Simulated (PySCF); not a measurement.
Work out the structure from these simulated measurements.

Formula: CH11NSi3.

- XPS: Si2p3/2 106.2, Si2p3/2 106.4, Si2p3/2 106.5, C1s 289.7, N1s 404.5, Si1s 1845.9, Si1s 1846.3, Si1s 1846.3 eV [ΔSCF SCAN, pcX-2 on the ionised atom, pcseg-1 elsewhere, spin-free X2C, 2p3/2 from a spin–orbit splitting computed afterwards within the 2p shell]
- Triplet: lowest triplet excitation (Tamm–Dancoff): 5.44 eV [TDA PBE0/def2-SVPD]
- Valence photoelectron: vertical ionisation energy: 9.02 eV [ΔSCF PBE0/def2-SVPD]
- 13C NMR: chemical shifts (computed TMS as zero) by class: 3.5 (1 C) ppm [GIAO PBE/pcSseg-2]
- 1H NMR: chemical shifts (computed TMS as zero) by class: 5.19 (1 H), 4.01 (3 H), 3.52 (3 H), 0.47 (1 H), 0.41 (2 H), 0.30 (1 H) ppm [GIAO PBE/pcSseg-2]
- Rotational structure: rotational constants A, B, C: 2.809, 1.380, 0.998 GHz [PBE0-D3(BJ)/def2-SVP]
- NMR, other nuclei: isotropic shieldings of nuclei other than C and H, by class: 237 (1 N), 347 (1 Si), 402 (1 Si), 443 (1 Si) ppm [GIAO PBE/pcSseg-2]

Electronic properties: PySCF, gas phase, density fitting. Levels stand in brackets. Geometry: PBE0-D3(BJ)/def2-SVP, one conformer, isolated molecule. Each NMR value is the plain mean over a class of atoms that symmetry, rotation or inversion makes alike.

Q: Give a SMILES that accounts for the data.

A: Numbering: `[NH2:1][Si@@H:2]([SiH3:3])[CH2:4][SiH3:5]`. Its formula, CH11NSi3, gives 0 degrees of unsaturation, so no ring and no π bond. The one carbon: sp3 carbon bound to silicon [C4] (3.5 ppm). Hydrogen classes from least to most shielded: 1 H on an SiH silicon, Si2 (5.19 ppm), 3 H on an SiH3 silicon, Si5 (4.01 ppm), 3 H on an SiH3 silicon, Si3 (3.52 ppm), 1 H on an sp3 carbon bound to silicon, C4 (0.47 ppm), 2 H on a silicon-bound nitrogen, N1 (0.41 ppm), 1 H on an sp3 carbon bound to silicon, C4 (0.30 ppm). The other shieldings belong to: 237 ppm, silicon-bound nitrogen [N1]; 347 ppm, SiH silicon [Si2]; 402 ppm, SiH3 silicon [Si5]; 443 ppm, SiH3 silicon [Si3]. The core levels belong to: Si2p3/2 106.2 eV, SiH3 silicon [Si3]; Si2p3/2 106.4 eV, SiH silicon [Si2]; Si2p3/2 106.5 eV, SiH3 silicon [Si5]; C1s 289.7 eV, sp3 carbon bound to silicon [C4]; N1s 404.5 eV, silicon-bound nitrogen [N1]; Si1s 1845.9 eV, SiH3 silicon [Si3]; Si1s 1846.3 eV, SiH silicon [Si2]; Si1s 1846.3 eV, SiH3 silicon [Si5]. The first electron is taken from the HOMO, whose largest Löwdin shares are 0.46 on the silicon-bound nitrogen, 0.13 on the sp3 carbon bound to silicon, 0.13 on the SiH silicon and 0.08 on an SiH3 silicon. The optimised geometry has point group C1 and is an asymmetric top. Structure: `N[Si@@H]([SiH3])C[SiH3]`. Computed isomers that give other values at the same levels: `N[SiH2][SiH2]C[SiH3]` (rotational constant A: 5.631 GHz; this holds for the one conformer computed). The assignments are read from this structure; whether some other isomer fits the data as well wasn't checked. The mirror image fits equally.

Conformer computed: `[NH2:1][Si@@H:2]([SiH3:3])[CH2:4][SiH3:5]`: N1–Si2–C4–Si5 177°, H–N1–Si2–Si3 -51°, H–N1–Si2–Si3 166°.

Cost: 5 timed runs behind this (inputs of 16 atoms) needed 58 s to 1.9 min of wall time each (median 70 s), on one thread of Intel Xeon Platinum 8375C (where recorded). Of these: PBE/pcSseg-2 NMR shielding, 70 s; PBE0-D3(BJ)/def2-SVP geometry optimisation (2 runs), 58 s to 1.9 min each; TDDFT PBE0/def2-SVPD, 1.9 min. Each time covers all that its run computed. Some hosts were shared with other jobs, which can slow a run.
